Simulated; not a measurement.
The numbers below are computed, except where a source is named.
Am LXIX, configuration [Ar] 3d9 (the NIST ground configuration).

Code: a radial shooting solver on a logarithmic mesh with Libxc functionals. Model: non-relativistic Kohn-Sham, LDA (Slater exchange, Perdew-Wang correlation), spin-unpolarised, spherical densities, point nucleus; relativity is left out, which matters for an element this heavy.

Energy parts (eV):
| part | energy |
|---|---|
| total | -635831.03 |
| kinetic | 635751.79 |
| electron-nucleus | -1353716.38 |
| Hartree | 89521.95 |
| exchange-correlation | -7388.38 |

Orbitals (lengths in bohr, moments of r in powers of bohr; <r^-3> diverges for s and p1/2; r(max) is where P^2 peaks):
orbital  occ.  eigenvalue (eV)  <r^-3>      <r>   r(max)  <1/r>
1s          2        -111870.0       -  0.01592  0.01057  94.41
2s          2        -23173.54       -  0.06631  0.05705  22.50
2p          6        -22616.63   31300  0.05587  0.04410  22.54
3s          2        -8881.018       -   0.1602   0.1515  9.172
3p          6        -8623.999    7634   0.1513   0.1416  9.134
3d          9        -8161.387    1396   0.1304   0.1096  9.054
4s          0        -4653.111       -   0.3007   0.3027  4.868
4p          0        -4537.949    2849   0.2943   0.2960  4.831

The highest occupied level is 3d at -8161.4 eV. The electron density at the nucleus is 6.153e+05 e/bohr^3.

The run behind this took 0.05 s of wall time on one thread (processor not recorded).
